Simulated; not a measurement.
C2H7AlSn, SMILES `[CH3][Al]1[CH2][SnH2]1`. Total charge 0; spin multiplicity 1. Sn: def2 effective core potential.

```xyz
11

C     2.2875   -0.4558    0.6668
Al    0.4528   -0.0831    0.1447
C    -1.1540   -0.7283   -0.6866
Sn   -1.6057    1.4082   -0.0677
H     2.9703    0.2577    0.1959
H     2.5930   -1.4668    0.3863
H     2.4058   -0.3446    1.7488
H    -1.7799   -1.4647   -0.1782
H    -1.1953   -0.8983   -1.7644
H    -2.0271    2.3408   -1.4401
H    -2.9475    1.4350    0.9945
```

Task: What are the harmonic wavenumbers in cm⁻¹ at PBE0-D4/def2-TZVP (finite differences of forces, unscaled)? (Estimate.)

Result: Computed: 26, 48, 118, 192, 269, 298, 367, 471, 486, 590, 625, 681, 713, 742, 760, 803, 1207, 1336, 1433, 1434, 1894, 1903, 3039, 3079, 3122, 3135, 3150.

Task: Is this a minimum?

Result: Yes, all 27 modes are real.

Task: Give the ideal-gas thermochemistry at 298.15 K and 1 bar (rigid rotor, harmonic oscillator; point group Cs, symmetry number 1).

Result: Zero-point energy 190.9 kJ/mol; H(298) − E = 215.4 kJ/mol; entropy 389.8 J/(mol·K), of which translation 173.4, rotation 115.3, vibration 101.2; G(298) − E = 99.2 kJ/mol. Modes under 100 cm⁻¹ are hindered rotations or soft bends, so the harmonic entropy is rough.

Task: And at 400, 500, 600, 800 and 1000 K?

Result: 
```
T (K)  H − E (kJ/mol)  S (J/mol/K)  G − E (kJ/mol)
  400           229.1        429.2            57.4
  500           244.3        463.0            12.8
  600           260.8        493.1           -35.0
  800           297.0        545.0          -139.0
 1000           336.4        588.9          -252.5
```

Task: Rotational constants (cm⁻¹)?

Result: 0.2817, 0.0451, 0.04017.

Wall times of runs on this molecule (11 atoms): PBE0-D4/def2-TZVP relaxation, 15 s; PBE0-D4/def2-TZVP vibrational analysis, 80 s. They ran on 4 threads of Intel Xeon 6975P-C. The hosts were shared with other jobs. The program was a development build.
